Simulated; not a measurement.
The francium ion Fr+ inside a hard spherical wall (all orbitals vanish at R), configuration held at [Rn] and not refilled when levels cross. All-electron calculation, scalar-relativistic Kohn-Sham, LDA (Slater exchange, Perdew-Wang correlation), spin-polarised, spherical densities, finite nucleus; Fermi nuclear charge, rms radius 5.6951 fm. Program: a radial shooting solver on a logarithmic mesh with Libxc functionals. Eigenvalues in eV for spin up, with the zero of energy where the potential of the charges vanishes at infinity; a dash marks a level that is unbound or too diffuse for the functional's potential to be trusted. A positive occupied level is held by the wall or, in an anion where self-interaction has pushed it up, behind a barrier. The pressure on the wall is -dE/dV.

| R (bohr) | E (hartree) | kinetic (hartree) | e(5p) | e(5d) | e(6s) | e(6p) | e(7s, empty) | e(6d, empty) | pressure (GPa) |
|---|---|---|---|---|---|---|---|---|---|
| free | -24235.7829 | 27869.601 | -148.96 | -63.086 | -34.007 | -17.610 | -5.990 | -4.140 | 0 |
| 20 | -24235.7829 | 27869.601 | -148.96 | -63.086 | -34.007 | -17.610 | -5.990 | -4.140 | < 0.0001 |
| 15 | -24235.7829 | 27869.601 | -148.96 | -63.086 | -34.007 | -17.610 | -5.990 | -4.139 | < 0.0001 |
| 12 | -24235.7829 | 27869.601 | -148.96 | -63.086 | -34.007 | -17.610 | -5.983 | -4.131 | < 0.0001 |
| 10 | -24235.7829 | 27869.601 | -148.96 | -63.085 | -34.007 | -17.610 | -5.939 | -4.093 | < 0.0001 |
| 6 | -24235.7758 | 27869.677 | -148.72 | -62.850 | -33.809 | -17.413 | -3.589 | -2.775 | 0.902 |
| 4 | -24235.4551 | 27871.807 | -144.55 | -58.839 | -30.512 | -13.544 | 13.203 | 5.891 | 91.0 |
| 3.5 | -24234.9284 | 27874.660 | -140.56 | -55.065 | -27.175 | -9.203 | 28.317 | 13.676 | 315 |
| 2.5 | -24229.2421 | 27899.937 | -119.23 | -35.174 | -3.600 | 22.540 | 119.76 | 62.537 | 5370 |

Time and hardware: 9 timed runs behind this needed 0.34 to 0.41 s of wall time each (median 0.38 s), on one thread (processor not recorded).
